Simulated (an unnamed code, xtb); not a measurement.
Redistribution: C2H6OSi + C2H6O2Si2 → C2H6O2Si + C2H6OSi2

Species: C2H6OSi `C=C[SiH2]O`, singlet; C2H6O2Si2 `O[SiH2]C#C[SiH2]O`, singlet; C2H6O2Si `C=C[SiH](O)O`, singlet; C2H6OSi2 `O[SiH2]C#C[SiH3]`, singlet. The partners trade H for OH; both sit on Si, so the bond types are kept.

Shapes, held fixed at every level: PBE0-D4/def2-TZVP. Flexible molecules stand in one conformer, not always the lowest. Programs: unnamed code, xtb 6.7.1. Electronic energies: no zero-point or thermal term.

```json
{"level": "GFN1-xTB", "kind": "semi-empirical", "ΔE (kJ/mol)": "+34.7", "less CCSD(T)/CBS estimate": "+60.8"}
{"level": "PBE-D4/def2-TZVPP", "kind": "GGA", "ΔE (kJ/mol)": "-26.3", "less CCSD(T)/CBS estimate": "-0.2"}
{"level": "BHLYP-D4/def2-TZVPP", "kind": "global hybrid", "ΔE (kJ/mol)": "-25.8", "less CCSD(T)/CBS estimate": "+0.3"}
{"level": "wB97M-V/def2-TZVPP", "kind": "range-separated hybrid", "ΔE (kJ/mol)": "-26.7", "less CCSD(T)/CBS estimate": "-0.6"}
{"level": "wB97X-V/def2-TZVPP", "kind": "range-separated hybrid", "ΔE (kJ/mol)": "-26.2", "less CCSD(T)/CBS estimate": "-0.1"}
{"level": "B2PLYP/def2-TZVPP", "kind": "double hybrid", "ΔE (kJ/mol)": "-25.2", "less CCSD(T)/CBS estimate": "+0.9"}
{"level": "CCSD/def2-TZVPP", "kind": "coupled cluster or CI", "ΔE (kJ/mol)": "-26.2", "less CCSD(T)/CBS estimate": "-0.1"}
{"level": "CCSD(T)/CBS estimate", "kind": "coupled cluster or CI", "ΔE (kJ/mol)": "-26.1", "less CCSD(T)/CBS estimate": "0.0"}
```

The highest level, CCSD(T)/CBS estimate, gives ΔE = -26.1 kJ/mol; the levels span -26.7 to +34.7. They disagree on the sign: 1 of 8 are positive. GFN1-xTB strays far from the other rows. The column of differences is taken from that level and isn't an error. No measured value is set beside it here. The CBS estimate extrapolates MP2 from def2-TZVPP and def2-QZVPP and adds CCSD(T) − MP2 in the triple-zeta set, cores frozen.

Timing: PBE0-D4/def2-TZVP vibrational analysis in the unnamed code (2 runs, 10 to 11 atoms), 2.1 to 4 min each on 2 to 4 threads. The times give a sense of scale. Some hosts were shared with other jobs. The unnamed code was a development build.
